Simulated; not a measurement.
The numbers below are computed, except where a source is named.
Kinetic energies: the exact non-interacting value of the Kohn-Sham orbitals and orbital-free approximations, in hartree. Species: Bk4+ [Rn] 5f7; Dy25+ [Kr] 4d5. Level of theory: non-relativistic Kohn-Sham, LDA (Slater exchange, Perdew-Wang correlation), spin-polarised, spherical densities, point nucleus (a radial shooting solver on a logarithmic mesh with Libxc functionals). Every spin shell is full or empty, so the densities are truly spherical. Functionals are evaluated on that one density, not self-consistently.

functional         Bk4+    Dy25+
exact           29083.2  11350.5
Thomas-Fermi      27826    10775
von Weizsacker   9645.0   4435.4
TF + vW           37471    15210
TF + vW/5         29755    11662
LC94              29095    11350
APBEK             29100    11354
revAPBEK          29136    11373
Perdew 92         28899    11269
Thakkar           28845    11270
Pearson           28859    11243
LKT               33389    13375
PG1               32434    12938
DePristo-Kress    29027    11330
Ernzerhof         28952    11298

Of two timed runs behind this, the shorter took 0.19 s of wall time and the longer 0.35 s, on one thread (processor not recorded).
